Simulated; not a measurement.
Coupled-cluster run, CH7AlN2Sn.

```yaml
crystal:
  periodic: [false, false, false]
  atoms:
    - {symbol: N, position_ang: [-0.637808, 0.109773, -2.159707]}
    - {symbol: Sn, position_ang: [-1.480003, -0.956633, -0.638092]}
    - {symbol: C, position_ang: [-0.596394, 1.408340, 1.274263]}
    - {symbol: N, position_ang: [-0.299626, 0.286807, 0.794316]}
    - {symbol: Al, position_ang: [1.161421, -0.950532, 0.855206]}
    - {symbol: H, position_ang: [0.339398, 0.367180, -2.112008]}
    - {symbol: H, position_ang: [-0.859497, -0.175639, -3.103576]}
    - {symbol: H, position_ang: [0.194823, -2.001543, -0.112510]}
    - {symbol: H, position_ang: [-1.531546, 1.922607, 1.023342]}
    - {symbol: H, position_ang: [0.067022, 1.936063, 1.969680]}
    - {symbol: H, position_ang: [1.365894, -1.593231, 2.294823]}
    - {symbol: H, position_ang: [2.353216, -0.408291, -0.051737]}
basis:
  gaussian: {orbitals: def2-TZVPP}
correlation: {method: ccsd_t}
```

```sh
$ dft run in.yaml --threads 2 --pin off --events-out ev --progress --plain --max-ram 32768MiB --backend cuda --devices 0, --max-vram 18GiB
```

The program prints (abridged):

```
Functional definition: HF
1838 factors; integrals over basis functions are off by at most 9.9e-4 eV
mean field evaluation 1: about -16489.7713 eV, gradient 4.9e1 eV
mean field evaluation 2: about -16490.0190 eV, gradient 4.9e1 eV
mean field evaluation 4: about -16495.5896 eV, gradient 4.4e0 eV
mean field evaluation 8: about -16495.6901 eV, gradient 4.0e-1 eV
mean field evaluation 16: about -16495.6913 eV, gradient 1.8e-6 eV
mean field -16495.69125413 eV, -606.2054724083 hartree, gradient 1.8e-6 eV, S^2 0.000000; 0 other end points of the search recorded, 0 dependent functions left out
12 core orbitals not correlated: weight in the atoms' cores, before any rotation towards them, 1.000 or more for the frozen orbitals, at most 0.000 for the correlated occupied ones
reference -16495.69125413 eV, -606.2054724083 hartree; 19, 19 occupied and 252, 252 virtual orbitals, 1838 factors
second order -27.05177699 eV of doubles, -0.00000000 eV of singles
cycle   1  -26.93873004 eV  change    1.1e-1 eV  update   1.3e-1
cycle   2  -27.72001490 eV  change   -7.8e-1 eV  update   4.0e-2
cycle   3  -27.88037443 eV  change   -1.6e-1 eV  update   2.3e-2
cycle   4  -27.86397929 eV  change    1.6e-2 eV  update   6.8e-3
cycle   5  -27.86149433 eV  change    2.5e-3 eV  update   3.8e-3
cycle   6  -27.86316509 eV  change   -1.7e-3 eV  update   1.2e-3
cycle   7  -27.86277397 eV  change    3.9e-4 eV  update   5.2e-4
cycle   8  -27.86260042 eV  change    1.7e-4 eV  update   1.9e-4
cycle   9  -27.86265640 eV  change   -5.6e-5 eV  update   8.6e-5
cycle  10  -27.86265450 eV  change    1.9e-6 eV  update   3.2e-5
perturbative correction -1.09264678 eV, -0.0401540286 hartree
Total energy: -16524.64655541 eV, -607.2695601037 hartree
```

Hardware: 2 threads of an AMD EPYC 7R13 on a shared host and a share of an NVIDIA H100 80 GB. Wall time 15 s, peak host memory 0.86 GiB.

Correlation energy per correlated electron: -0.762 eV. T1 diagnostic: 0.0154.
